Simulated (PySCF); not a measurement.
C3H7O (SMILES C[C](C)O), doublet, at a GFN2-xTB geometry.

Input for PySCF:
```python
from pyscf import gto, scf, dft

mol = gto.Mole()
mol.atom = '''
    C     1.308612   -0.668082    0.052672
    C    -0.002269   -0.005917   -0.173843
    C    -1.270293   -0.627103    0.294917
    O     0.060232    1.371573   -0.290969
    H     1.538362   -0.772410    1.120951
    H     1.312213   -1.666400   -0.383086
    H     2.095429   -0.073487   -0.403560
    H    -2.131528   -0.199102   -0.221686
    H    -1.429941   -0.487379    1.374245
    H    -1.249572   -1.697379    0.103190
    H    -0.833119    1.730179   -0.304772
'''
mol.basis = 'def2-svp'
mol.charge = 0
mol.spin = 1
mol.verbose = 3
mol.build()

mf = dft.UKS(mol)
mf.xc = 'b3lyp5'
mf = mf.density_fit(auxbasis='def2-universal-jkfit')
mf.kernel()
```

What does this run give for the <S^2>, Mulliken (on the basis functions themselves) charges in atom order?


```
Item                                                                                                                                                                Value
------------------------------------------------------------------  -----------------------------------------------------------------------------------------------------
<S^2>                                                                                                                                                               0.753
Mulliken (on the basis functions themselves) charges in atom order  C1 0.07, C2 -0.13, C3 0.06, O4 -0.22, H5 0.00, H6 0.01, H7 0.02, H8 0.00, H9 0.01, H10 0.01, H11 0.16
```

These values belong to the state on which the SCF converged, which isn't shown to be the lowest.
